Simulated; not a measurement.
Reactions of CH₈AlNOSi (`C[O][Al]([NH2])[SiH3]`).

Isolated molecules relaxed with PBE0-D4/def2-TZVP; ΔE leaves out vibrations. CCSD(T)/CBS adds triple-zeta CCSD(T) − MP2 to the extrapolated MP2 energy (def2 sets, frozen cores). This one scheme is used for every species. Triplets are unrestricted, without spin–orbit coupling. For Ge outer-core shells are correlated without core-valence functions, which leaves a few kJ/mol of doubt a bond. Scalar relativity is left out up to krypton. Each species was taken in one conformer, which may not be the lowest.

Order these by ΔE at CCSD(T)/CBS, lowest first. (Estimate.)
A. `C[O][Al]([NH2])[SiH3]` → `[NH2][AlH][SiH3]` + `C=O`
B. `C[O][Al]([NH2])[SiH3]` + `F[C]1=[CH][GeH2]1` → `F[C]1=[CH][GeH]1[SiH3]` + `C[O][AlH][NH2]`
C. `C[O][Al]([NH2])[SiH3]` + H₂O → `C[O][Al]([OH])[SiH3]` + NH₃
D. `C[O][Al]([NH2])[SiH3]` + `C=CC[SiH3]` → `[NH2][Al]([SiH3])[CH2][SiH3]` + `C=COC`
E. `C[O][Al]([NH2])[SiH3]` → `[NH2][Al]([OH])[CH2][SiH3]`
F. `C[O][Al]([NH2])[SiH3]` + CH₃OH → `C[O][Al]([NH2])[O]C` + SiH₄
G. `C[O][Al]([NH2])[SiH3]` → `[CH2]` (triplet) + `[NH2][Al]([OH])[SiH3]`
H. `C[O][Al]([NH2])[SiH3]` + `[AlH2][NH][AlH2]` → `C[N]([AlH2])[AlH2]` + `[NH2][Al]([OH])[SiH3]`

F (-117.5 kJ/mol), E (-108.2 kJ/mol), C (-46.6 kJ/mol), B (-15.4 kJ/mol), H (-4.4 kJ/mol), D (+125.0 kJ/mol), A (+240.5 kJ/mol), G (+373.5 kJ/mol).

Largest T1 diagnostic: 0.015, for `C=O`.

Wall-clock times of runs on species here (3 to 15 atoms): PBE0-D4/def2-TZVP relaxation (20 runs), 0.8 s to 2 min each on 2 to 4 threads, plus one NVIDIA H100 GPU for one of the runs; PBE0-D4/def2-TZVP vibrational analysis (16 runs), 0.8 s to 5.1 min each on 2 to 4 threads. They ran on various AMD EPYC, Arm Neoverse and Intel Xeon processors (where recorded). Some hosts and some GPUs were shared, and the program was a development build.
